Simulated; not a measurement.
All-electron atom: Bh V in [Xe] 4f14 5d10 5f14 6s1.75 6p6 6d3 6f0.25 (fractional occupations, a model configuration). Method: Dirac Kohn-Sham, LDA (Slater exchange, Perdew-Zunger correlation), spin-unpolarised, spherical densities, finite nucleus; open shells fill j = l - 1/2 first; Fermi nuclear charge, rms radius 5.97 fm (estimated from 0.836 A^(1/3) + 0.57 fm); computed with a radial shooting solver on a logarithmic mesh with Libxc functionals.

Spin-orbit splittings of the eigenvalues, e(l+1/2) - e(l-1/2), with zeta = 2 splitting/(2l+1) and mean radii in bohr:

| shell | occ. | splitting (eV) | zeta (eV) | <r> j=l-1/2 | <r> j=l+1/2 |
|---|---|---|---|---|---|
| 2p | 6 | 8381 | 5588 | 0.03456 | 0.04706 |
| 3p | 6 | 2005 | 1337 | 0.1075 | 0.1298 |
| 3d | 10 | 362.2 | 144.9 | 0.1109 | 0.1171 |
| 4p | 6 | 560.7 | 373.8 | 0.2447 | 0.2862 |
| 4d | 10 | 94.83 | 37.93 | 0.2782 | 0.2895 |
| 4f | 14 | 27.34 | 7.813 | 0.2696 | 0.2750 |
| 5p | 6 | 155.0 | 103.4 | 0.5074 | 0.5919 |
| 5d | 10 | 22.46 | 8.982 | 0.6342 | 0.6611 |
| 5f | 14 | 4.132 | 1.181 | 0.8166 | 0.8377 |
| 6p | 6 | 28.70 | 19.13 | 1.136 | 1.368 |
| 6d | 3 | 2.449 | 0.9796 | 1.759 | 1.845 |
| 6f | 0.25 | 0.1555 | 0.04443 | 3.359 | 3.403 |
| 7p | 0 | 5.237 | 3.491 | 2.648 | 3.072 |
| 7d | 0 | 0.5693 | 0.2277 | 4.000 | 4.122 |
| 7f | 0 | 0.07563 | 0.02161 | 6.362 | 6.415 |

Cost: the run behind this needed 0.31 s on one thread (processor not recorded).
